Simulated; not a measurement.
All-electron atom: As+ in [Ar] 3d10 4s2 4p(up 1.75, down 0.25) (fractional occupations, a model configuration). Calculated with a radial shooting solver on a logarithmic mesh with Libxc functionals: scalar-relativistic Kohn-Sham, r2SCAN, spin-polarised, spherical densities, finite nucleus; meta-GGA in the generalised Kohn-Sham scheme; Fermi nuclear charge, rms radius 4.0968 fm.

Normalised radial functions P(r) = r R(r), r in bohr:

r	3d up	4s down	4p down
0.001998	0.0000	0.0295	0.0005
0.002623	0.0000	0.0376	0.0008
0.003443	0.0000	0.0476	0.0014
0.004483	0.0000	0.0593	0.0023
0.005884	0.0001	0.0735	0.0037
0.007723	0.0002	0.0896	0.0061
0.01014	0.0005	0.1068	0.0099
0.01331	0.0011	0.1233	0.0160
0.01747	0.0024	0.1361	0.0254
0.02274	0.0049	0.1404	0.0390
0.02985	0.0102	0.1302	0.0591
0.03918	0.0209	0.0979	0.0864
0.05143	0.0415	0.0380	0.1201
0.06751	0.0799	-0.0486	0.1560
0.08861	0.1473	-0.1471	0.1837
0.1154	0.2534	-0.2221	0.1864
0.1514	0.4157	-0.2317	0.1440
0.1988	0.6309	-0.1326	0.0424
0.2609	0.8732	0.0690	-0.1062
0.3425	1.0874	0.2897	-0.2513
0.4496	1.2008	0.3882	-0.3136
0.5901	1.1559	0.2559	-0.2290
0.7684	0.9701	-0.0739	-0.0072
1.009	0.6961	-0.4740	0.2946
1.324	0.4219	-0.7570	0.5687
1.738	0.2124	-0.8050	0.7142
2.281	0.0848	-0.6306	0.6769
2.994	0.0248	-0.3656	0.4959
3.898	0.0051	-0.1547	0.2840
5.117	0.0006	-0.0416	0.1195
6.716	0.0000	-0.0066	0.0342

3d up: eigenvalue -51.379 eV, 0 radial nodes, <r> = 0.678 bohr, 90 % of the charge inside 1.13 bohr. 4s down: eigenvalue -22.806 eV, 3 radial nodes at r = 0.0585, 0.240, 0.730 bohr, <r> = 1.88 bohr, 90 % of the charge inside 2.80 bohr. 4p down: eigenvalue -12.291 eV, 2 radial nodes at r = 0.216, 0.774 bohr, <r> = 2.29 bohr, 90 % of the charge inside 3.49 bohr.

Cost: the run behind this took 0.25 s (wall time) on one thread (processor not recorded).
